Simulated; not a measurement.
Values are calculated unless marked as measured or tabulated.
Species: Ge VIII. Configuration: [Ne] 3s2 3p4 3d7 4f2 (not the ground configuration). Code: a radial shooting solver on a logarithmic mesh with Libxc functionals. Model: scalar-relativistic Kohn-Sham, RPBE, spin-polarised, spherical densities, point nucleus; open shells are filled with parallel spins first.

Normalised radial functions P(r) = r R(r), r in bohr:

| r | 3s down | 3p up | 3d down |
|---|---|---|---|
| 0.00303 | 0.1361 | 0.0041 | 0.0000 |
| 0.003472 | 0.1531 | 0.0053 | 0.0000 |
| 0.003946 | 0.1706 | 0.0067 | 0.0000 |
| 0.004521 | 0.1910 | 0.0086 | 0.0001 |
| 0.005138 | 0.2118 | 0.0109 | 0.0001 |
| 0.005839 | 0.2342 | 0.0137 | 0.0001 |
| 0.00669 | 0.2596 | 0.0176 | 0.0002 |
| 0.007604 | 0.2848 | 0.0222 | 0.0002 |
| 0.008711 | 0.3126 | 0.0284 | 0.0003 |
| 0.009901 | 0.3394 | 0.0358 | 0.0005 |
| 0.01134 | 0.3677 | 0.0456 | 0.0007 |
| 0.01289 | 0.3935 | 0.0571 | 0.0010 |
| 0.01477 | 0.4187 | 0.0722 | 0.0015 |
| 0.01679 | 0.4389 | 0.0899 | 0.0022 |
| 0.01908 | 0.4541 | 0.1113 | 0.0031 |
| 0.02186 | 0.4626 | 0.1390 | 0.0045 |
| 0.02484 | 0.4611 | 0.1705 | 0.0064 |
| 0.02846 | 0.4465 | 0.2102 | 0.0093 |
| 0.03235 | 0.4178 | 0.2541 | 0.0131 |
| 0.03706 | 0.3687 | 0.3079 | 0.0188 |
| 0.04212 | 0.3025 | 0.3652 | 0.0261 |
| 0.04826 | 0.2095 | 0.4325 | 0.0369 |
| 0.05485 | 0.1002 | 0.5003 | 0.0508 |
| 0.06234 | -0.0286 | 0.5698 | 0.0692 |
| 0.07142 | -0.1825 | 0.6416 | 0.0954 |
| 0.08118 | -0.3363 | 0.7017 | 0.1277 |
| 0.093 | -0.4979 | 0.7502 | 0.1722 |
| 0.1057 | -0.6343 | 0.7728 | 0.2252 |
| 0.1211 | -0.7444 | 0.7623 | 0.2953 |
| 0.1376 | -0.7972 | 0.7105 | 0.3754 |
| 0.1577 | -0.7807 | 0.6023 | 0.4760 |
| 0.1792 | -0.6838 | 0.4457 | 0.5845 |
| 0.2037 | -0.5024 | 0.2359 | 0.7039 |
| 0.2334 | -0.2230 | -0.0377 | 0.8380 |
| 0.2652 | 0.1038 | -0.3285 | 0.9645 |
| 0.3039 | 0.4856 | -0.6488 | 1.0897 |
| 0.3454 | 0.8373 | -0.9331 | 1.1894 |
| 0.3957 | 1.1560 | -1.1843 | 1.2651 |
| 0.4497 | 1.3652 | -1.3449 | 1.2982 |
| 0.5152 | 1.4629 | -1.4149 | 1.2854 |
| 0.5856 | 1.4312 | -1.3806 | 1.2255 |
| 0.6656 | 1.2942 | -1.2589 | 1.1222 |
| 0.7625 | 1.0677 | -1.0588 | 0.9736 |
| 0.8667 | 0.8201 | -0.8354 | 0.8100 |
| 0.9929 | 0.5647 | -0.5970 | 0.6281 |
| 1.128 | 0.3622 | -0.3994 | 0.4654 |
| 1.293 | 0.2030 | -0.2356 | 0.3150 |
| 1.469 | 0.1050 | -0.1293 | 0.2015 |
| 1.684 | 0.0454 | -0.0604 | 0.1135 |
| 1.913 | 0.0178 | -0.0259 | 0.0593 |
| 2.175 | 0.0059 | -0.0096 | 0.0274 |
| 2.491 | 0.0015 | -0.0028 | 0.0104 |
| 2.832 | 0.0003 | -0.0007 | 0.0036 |
| 3.244 | 0.0001 | -0.0001 | 0.0009 |
| 3.687 | 0.0000 | 0.0000 | 0.0002 |
| 4.224 | 0.0000 | 0.0000 | 0.0000 |
| 4.801 | 0.0000 | 0.0000 | 0.0000 |
| 5.501 | 0.0000 | 0.0000 | 0.0000 |
| 6.252 | 0.0000 | 0.0000 | 0.0000 |

3s down: eigenvalue -334.64 eV, 2 radial nodes at r = 0.0607, 0.255 bohr, <r> = 0.595 bohr, 90 % of the charge inside 0.878 bohr. 3p up: eigenvalue -290.62 eV, 1 radial node at r = 0.229 bohr, <r> = 0.598 bohr, 90 % of the charge inside 0.902 bohr. 3d down: eigenvalue -192.28 eV, 0 radial nodes, <r> = 0.598 bohr, 90 % of the charge inside 0.956 bohr.

Timing: the run behind this needed 0.4 s of wall time on one thread of Intel Xeon Platinum 8259CL. The host was shared, so the time is rough.
